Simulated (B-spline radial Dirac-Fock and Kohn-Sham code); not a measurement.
These are calculated numbers from an atomic code on a B-spline grid; the model is Dirac-Fock energy differences between relaxed states, corrected for Breit and QED terms. Free neutral atoms.

Question: Order these X-ray lines by photon energy, lowest first.
A. Tl Lη
B. Gd Lγ4
C. Pt Lγ1
D. Eu Lβ15
E. Os Lβ1
F. Pb Lℓ

Answer: D (6831.8 eV), B (8362.7 eV), F (9176.8 eV), E (10354.0 eV), A (10986.2 eV), C (12938.7 eV).

Question: Order these X-ray lines by photon energy, lowest first.
A. In Kα1
B. Pr Kα1
C. Sb Kα2
D. Xe Kα2
E. No Lγ3
F. Ta Kα2

Answer: A (24208.0 eV), C (26108.4 eV), E (27757.4 eV), D (29455.9 eV), B (36023.8 eV), F (56273.7 eV).

Question: Order these X-ray lines by photon energy, lowest first.
A. Sn Mζ2
B. Cd Mγ
C. K Lβ4
D. V Lβ3
E. Cs Mζ2
F. Te Mζ2

Answer: C (362.1 eV), A (391.4 eV), F (453.4 eV), E (555.1 eV), D (590.3 eV), B (610.9 eV).
